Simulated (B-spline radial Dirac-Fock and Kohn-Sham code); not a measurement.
Photoelectron lines of U⁶⁺ at 2390 eV

System: U⁶⁺, configuration 1s2 2s2 2p6 3s2 3p6 3d10 4s2 4p6 4d10 4f14 5s2 5p6 5d10 6s2 6p6.

The computed values come from a B-spline atomic structure program: the independent-particle Dirac-Slater model, thresholds from Dirac-Fock. The asymmetry parameter β is from the dipole term alone. Kinetic energies are from the vacuum level.

```tsv
subshell	electrons	binding (eV)	kinetic (eV)	σ (kb)	β
4s	2	1536.3	853.7	15.8	1.65
4p1/2	2	1369.8	1020.2	17.4	1.33
4p3/2	4	1138.5	1251.5	56.2	1.32
4d3/2	4	872.4	1517.6	75.3	1.11
4d5/2	6	829.8	1560.2	?	?
4f5/2	6	478.0	1912.0	72.3	1.06
4f7/2	8	467.3	1922.7	90.9	1.06
5s	2	413.1	1976.9	5.00	1.72
5p1/2	2	345.9	2044.1	5.23	1.61
5p3/2	4	291.1	2098.9	14.4	1.53
5d3/2	4	188.3	2201.7	14.7	1.30
5d5/2	6	179.9	2210.1	20.8	1.40
6s	2	124.3	2265.7	1.25	1.73
6p1/2	2	100.4	2289.6	1.20	1.65
6p3/2	4	88.45	2301.6	3.19	1.56
```

Question: What are σ and β for 4d5/2?

Answer: σ = 108 kb, the largest of all subshells and 22 % of the total, and β = 1.26.
